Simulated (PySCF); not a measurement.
C₃H₅FO, SMILES FC(OC)=C. Heavy atoms are numbered as in [CH2:1]=[C:2]([F:3])[O:4][CH3:5]. Hydrogens are named by the atom that carries them.

The structure is a stationary point at r2SCAN-D4/def2-SVP. The geometry has at least one imaginary mode, so it is a saddle point at that level. One conformer was computed; it need not be the lowest.

Method: PBE/pcSseg-1 (PySCF).

GIAO shieldings, no solvent; atoms alike by connectivity are averaged. δ = σ(ref) − σ: ¹³C against TMS (σ = 182.0 ppm); ¹⁹F against CFCl3 (σ = 133.6 ppm); ¹⁷O against H2O (σ = 334.3 ppm); ¹H against TMS (σ = 31.49 ppm), references at their B3LYP-D3(BJ)/def2-TZVP geometries, non-relativistic.

Computed chemical shifts:
```json
[
 {"nucleus": "¹³C", "atoms": "C2", "count": "1", "δ (ppm)": "172.1"},
 {"nucleus": "¹³C", "atoms": "C1 (CH2)", "count": "1", "δ (ppm)": "61.2"},
 {"nucleus": "¹³C", "atoms": "C5 (CH3)", "count": "1", "δ (ppm)": "56.8"},
 {"nucleus": "¹⁹F", "atoms": "F3", "count": "1", "δ (ppm)": "-111.9"},
 {"nucleus": "¹⁷O", "atoms": "O4", "count": "1", "δ (ppm)": "118.3"},
 {"nucleus": "¹H", "atoms": "H on C5", "count": "3", "δ (ppm)": "3.95"},
 {"nucleus": "¹H", "atoms": "H on C1", "count": "2", "δ (ppm)": "3.71"}
]
```
